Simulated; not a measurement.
Input (PBE0/def2-TZVP):

Input:
```yaml
crystal:
  periodic: [false, false, false]
  atoms:
    - {symbol: Fe, position_ang: [-0.00000000, -0.00000000, -0.05817560]}
    - {symbol: H, position_ang: [0.00000000, 0.00000000, 1.51256555]}
basis:
  gaussian:
    orbitals: def2-TZVP
hamiltonian:
  xc: {name: PBE0}
magnetization: {spin_polarized: true, initial_magnetization: 3}
relax: {f_tol: 0.003, max_steps: 100}
```

Output:

```
Functional definition: PBE0
integrals: 0.01 GiB planned
515 factors; integrals over basis functions are off by at most 4.4e-4 eV
mean field: 0.16 GiB planned
mean field evaluation 1: about -34386.9121 eV, gradient 5.9e1 eV
mean field evaluation 2: about -34220.5611 eV, gradient 2.3e2 eV
mean field evaluation 4: about -34395.0830 eV, gradient 8.5e0 eV
mean field evaluation 8: about -34395.2920 eV, gradient 3.4e-1 eV
mean field evaluation 16: about -34395.2927 eV, gradient 7.0e-5 eV
mean field evaluation 32: about -34395.4512 eV, gradient 1.5e0 eV
mean field evaluation 64: about -34395.4404 eV, gradient 8.3e-1 eV
mean field -34395.67767999 eV, -1264.0178405119 hartree, gradient 2.4e-6 eV, S^2 3.901996; 8 other end points of the search recorded, 0 dependent functions left out
the calculation of the forces begins
reference -34395.67770607 eV, -1264.0178414703 hartree; 15, 12 occupied and 36, 39 virtual orbitals, 515 factors
relax step   1: F+E_penalty+E_count = -34395.67767999 eV  Δ(F+E_penalty+E_count) = +0.000e0 eV  max|allowed force component| = 9.039e-3 eV/Å  Δτ_max = 0.0000 Å  (411 SCF iters, accepted)
these checks for a lower state are left out or cut short: starts, cluster_reference, orbital_swaps, neighbouring_geometries, increment
integrals: 0.01 GiB planned
515 factors; integrals over basis functions are off by at most 4.4e-4 eV
mean field: 0.16 GiB planned
mean field evaluation 96: about -34395.6777 eV, gradient 9.5e-3 eV
mean field -34395.67768319 eV, -1264.0178406296 hartree, gradient 6.9e-6 eV, S^2 3.902176; 0 other end points of the search recorded, 0 dependent functions left out
the calculation of the forces begins
reference -34395.67770927 eV, -1264.0178415879 hartree; 15, 12 occupied and 36, 39 virtual orbitals, 515 factors
relax step   2: F+E_penalty+E_count = -34395.67768319 eV  Δ(F+E_penalty+E_count) = -3.201e-6 eV  max|allowed force component| = 2.951e-3 eV/Å  Δτ_max = 0.0003 Å  (54 SCF iters, accepted)
integrals: 0.01 GiB planned
515 factors; integrals over basis functions are off by at most 4.4e-4 eV
mean field: 0.16 GiB planned
mean field evaluation 128: about -34395.3403 eV, gradient 6.8e-1 eV
mean field evaluation 160: about -34395.6322 eV, gradient 3.5e0 eV
mean field -34395.67768319 eV, -1264.0178406296 hartree, gradient 6.9e-6 eV, S^2 3.902176; 7 other end points of the search recorded, 0 dependent functions left out
the calculation of the forces begins
reference -34395.67770927 eV, -1264.0178415879 hartree; 15, 12 occupied and 36, 39 virtual orbitals, 515 factors
Total energy: -34395.67770927 eV, -1264.0178415879 hartree
Atom 0 at     0.000000     0.000000    -0.058443 Å, force     0.000000     0.000000    -0.002951 eV/Å
Atom 1 at    -0.000000    -0.000000     1.512833 Å, force     0.000000    -0.000000     0.002951 eV/Å
Dipole moment:     0.000000     0.000000    -0.591839 e Å
```

The determinant is spin-contaminated: <S^2> is 3.90 against 3.75 for a pure state.
